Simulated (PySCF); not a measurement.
# Magnetisability: `C=CCCC(=O)C(F)(F)F`, C$_{6}$H$_{7}$F$_{3}$O

Molfile (atoms numbered from 1):
```
C6H7F3O
     RDKit          3D

 17 16  0  0  0  0  0  0  0  0999 V2000
   -3.1128    0.0206   -0.3202 C   0  0  0  0  0  0  0  0  0  0  0  0
   -2.1102    0.3975    0.4492 C   0  0  0  0  0  0  0  0  0  0  0  0
   -0.9007   -0.4394    0.7259 C   0  0  0  0  0  0  0  0  0  0  0  0
    0.3660    0.2504    0.2127 C   0  0  0  0  0  0  0  0  0  0  0  0
    1.5980   -0.5512    0.4796 C   0  0  0  0  0  0  0  0  0  0  0  0
    1.6787   -1.5934    1.0575 O   0  0  0  0  0  0  0  0  0  0  0  0
    2.8807    0.1288   -0.1027 C   0  0  0  0  0  0  0  0  0  0  0  0
    3.9880   -0.5644    0.1387 F   0  0  0  0  0  0  0  0  0  0  0  0
    2.7791    0.2831   -1.4339 F   0  0  0  0  0  0  0  0  0  0  0  0
    3.0493    1.3581    0.4141 F   0  0  0  0  0  0  0  0  0  0  0  0
   -3.9661    0.6521   -0.4959 H   0  0  0  0  0  0  0  0  0  0  0  0
   -3.1246   -0.9426   -0.8031 H   0  0  0  0  0  0  0  0  0  0  0  0
   -2.1198    1.3697    0.9245 H   0  0  0  0  0  0  0  0  0  0  0  0
   -0.9996   -1.4150    0.2487 H   0  0  0  0  0  0  0  0  0  0  0  0
   -0.8017   -0.6005    1.8021 H   0  0  0  0  0  0  0  0  0  0  0  0
    0.2968    0.4275   -0.8655 H   0  0  0  0  0  0  0  0  0  0  0  0
    0.4920    1.2308    0.6844 H   0  0  0  0  0  0  0  0  0  0  0  0
  1  2  2  0
  2  3  1  0
  3  4  1  0
  4  5  1  0
  5  6  2  0
  5  7  1  0
  7  8  1  0
  7  9  1  0
  7 10  1  0
  1 11  1  0
  1 12  1  0
  2 13  1  0
  3 14  1  0
  3 15  1  0
  4 16  1  0
  4 17  1  0
M  END
```

Method: PySCF, GIAO BHandHLYP/pcSseg-1 magnetisability, rotational g tensor and spin-rotation constants, non-relativistic, gas phase. Geometry: GFN2-xTB.

Question: How diamagnetic is it, and how anisotropic?

Answer: Isotropic -1244 × 10⁻³⁰ J/T², or -74.9 × 10⁻⁶ cm³/mol; principal values -1379, -1247, -1104 × 10⁻³⁰ J/T², anisotropy 238 × 10⁻³⁰ J/T² (root of half the summed squared differences of the principal values). The susceptibility is in cgs units.

Question: Split it along the inertial axes a, b, c into diamagnetic and paramagnetic parts about the centre of mass, with the quadrupole moment.

Answer: 
| axis | χ (10⁻⁶ cm³/mol) | diamagnetic (10⁻⁶ cm³/mol) | paramagnetic (10⁻⁶ cm³/mol) | summed x² of all electrons (Å²) | quadrupole Θ (D Å) |
| --- | --- | --- | --- | --- | --- |
| a | -75.1 | -495.4 | 420.2 | 431.3 | -0.04 |
| b | -68.3 | -2010.5 | 1942.2 | 74.2 | -5.73 |
| c | -81.3 | -2144.5 | 2063.3 | 42.6 | +5.77 |

Anisotropies 2χaa − χbb − χcc = -0.7 and 2χbb − χaa − χcc = +19.8 × 10⁻⁶ cm³/mol. Θ is traceless in Buckingham's convention.

Question: And the rotational g tensor?

Answer: 
| axis | rotational constant (GHz) | g | nuclear part | electronic part |
| --- | --- | --- | --- | --- |
| a | 2.8866 | -0.0406 | 0.5293 | -0.5699 |
| b | 0.6005 | -0.0094 | 0.5385 | -0.5480 |
| c | 0.5602 | -0.0072 | 0.5359 | -0.5430 |

Asymmetric top; isotopes 12C, 19F, 1H, 16O; no vibrational averaging.

Run time: the PySCF run behind this (17 atoms in its input) needed 68 s (wall time) on one thread of Arm Neoverse N1, with a peak memory of 0.93 GiB. The host was shared, so the time is rough.
